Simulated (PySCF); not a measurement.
How the electrostatic solvation energy scales with the dielectric constant

System: the adduct of dimethylborane with hydrogen sulfide, (CH₃)₂BH·SH₂ (C₂H₉BS), singlet, at a GFN2-xTB geometry. Level: M062X/6-31G* run with PySCF. Sums are taken with unrounded values, so a last digit can differ.

IEF-PCM at a fixed geometry gives E(solvent) - E(gas) = -5.64 kcal/mol in water (ε = 78.3553). Other solvents: dimethylsulfoxide (ε = 46.826), acetonitrile (ε = 35.688), n-hexane (ε = 1.8819).

Estimate the other solvents by scaling with f(ε) = (ε - 1)/(2ε + 1) (Onsager, for a dipole).

f = 0.4905 for water; each estimate is -5.64 × f(ε)/0.4905.
| solvent | f(ε) | estimate (kcal/mol) | IEF-PCM run (kcal/mol) |
|---|---|---|---|
| dimethylsulfoxide | 0.4842 | -5.57 | -5.55 |
| acetonitrile | 0.4793 | -5.51 | -5.49 |
| n-hexane | 0.1851 | -2.13 | -1.94 |
The scaling leaves out higher multipoles, the cavity's shape and the solute's polarisation. Cavity and dispersion terms are in neither column.
